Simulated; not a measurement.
Reactions of `[OH][GaH][GeH3]`.

Gas-phase electronic energies from the program, PBE0-D4/def2-TZVP geometries. CBS: MP2 limit from def2 TZ/QZ plus the TZ coupled-cluster correction, frozen cores. This one scheme is used for every species. DFT in def2-TZVPP. For Ga, Ge outer-core shells are correlated without core-valence functions, which leaves a few kJ/mol of doubt a bond. Scalar relativity is left out up to krypton. One conformer a species, not always the lowest.

```
                                                                         reaction  ωB97X-V (kJ/mol)  HF/CBS(def2) (kJ/mol)  CCSD(T)/CBS(def2) (kJ/mol)
       `[OH][GaH][GeH3]` + `NC(O)(F)C=S` → `[OH][GaH][CH]=S` + `N[C](O)(F)[GeH3]`                68                     67                          63
            `[OH][GaH][GeH3]` + `[NH2][GeH3]` → `[GeH3][NH][GeH3]` + `[OH][GaH2]`                30                     19                          34
                 `[OH][GaH][GeH3]` + `C=C(N)O` → `C=C(N)[O][GeH3]` + `[OH][GaH2]`                14                      4                          19
            `[OH][GaH][GeH3]` + `NC[SiH2]F` → `N[CH2][GeH3]` + `[OH][GaH][SiH2]F`                50                     54                          50
                `[OH][GaH][GeH3]` + `COCCO` → `CO[CH2][GaH][OH]` + `O[CH2][GeH3]`                82                     91                          78
           `[OH][GaH][GeH3]` + `C=C[SiH2]S` → `C=C[SiH2][S][GeH3]` + `[OH][GaH2]`               -14                    -12                         -11
`[OH][GaH][GeH3]` + `F[Si](F)(F)[AlH2]` → `[OH][GaH][Si](F)(F)F` + `[AlH2][GeH3]`                 0                      2                           1
                                  `[OH][GaH][GeH3]` + H–F → `[OH][GaH][F]` + GeH₄               -61                    -82                         -47
                       `[OH][GaH][GeH3]` + `C#CF` → `FC#[C][GeH3]` + `[OH][GaH2]`                14                      4                          19
      `[OH][GaH][GeH3]` + `C[SiH2]NC=S` → `C[SiH2][NH][GeH3]` + `[OH][GaH][CH]=S`                76                     55                          64
```

Largest T1 diagnostic: 0.016, for `[OH][GaH][CH]=S`.

Wall times of runs on species here (2 to 13 atoms): PBE0-D4/def2-TZVPP single point (27 runs), 0.15 to 9 s each on 2 to 4 threads, plus one NVIDIA H100 GPU for one of the runs; wB97X-V/def2-TZVPP single point (27 runs), 0.4 to 17 s each on 2 to 4 threads, plus one NVIDIA H100 GPU for one of the runs; PBE0-D4/def2-TZVP vibrational analysis (21 runs), 1.2 s to 5.5 min each on 2 to 4 threads, plus one NVIDIA H100 GPU for one of the runs; CCSD(T)/def2-TZVPP single point (27 runs), 0.25 s to 7.1 min each on 2 to 4 threads, plus one NVIDIA H100 GPU for 2 of the runs. They ran on various AMD EPYC, Arm Neoverse and Intel Xeon processors (where recorded). Some hosts and some GPUs were shared, and the program was a development build.
